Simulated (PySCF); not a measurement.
silene (CH4Si), singlet, geometry from GFN2-xTB; CASSCF(6,5)/cc-pVDZ (PySCF).

A correct input:

The PySCF input:
```python
from pyscf import gto, scf, mcscf
import numpy

mol = gto.Mole()
mol.atom = '''
    C    -1.183269   -0.071574   -0.029274
    Si    0.560544    0.033906    0.013868
    H    -1.815263    0.798827   -0.079366
    H    -1.707506   -1.011913   -0.007787
    H     1.458619   -1.113093    0.081642
    H     1.316150    1.280934   -0.012994
'''
mol.basis = 'cc-pvdz'
mol.charge = 0
mol.spin = 0
mol.verbose = 4
mol.build()

mf = scf.RHF(mol)
mf.kernel()
mc = mcscf.CASSCF(mf, 5, 6)
mc.fix_spin_(ss=0.0)
mc.kernel()
occ = numpy.linalg.eigvalsh(mc.fcisolver.make_rdm1(mc.ci, mc.ncas, mc.nelecas))[::-1]
ss = mc.fcisolver.spin_square(mc.ci, mc.ncas, mc.nelecas)[0]
print('natural occupations', occ.round(4), ' <S^2>', round(ss, 4))
```

It converges to -329.10947 Eh.

Edit:
```diff
 mf.kernel()
-mc = mcscf.CASSCF(mf, 5, 6)
+mc = mcscf.CASSCF(mf, 5, 7)
 mc.fix_spin_(ss=0.0)
```

Q: Predict the outcome of the edited job.

A: The active electrons leave an odd number for the core. The run stops with an error: `AssertionError`.

Edit:
```diff
 mc.fix_spin_(ss=0.0)
+mc.max_cycle_macro = 1
 mc.kernel()
```

Q: Predict the outcome of the edited job.

A: max_cycle_macro is too small. The run doesn't converge: `1-step CASSCF not converged,   1 macro ( 21 JK   4 micro) steps`.
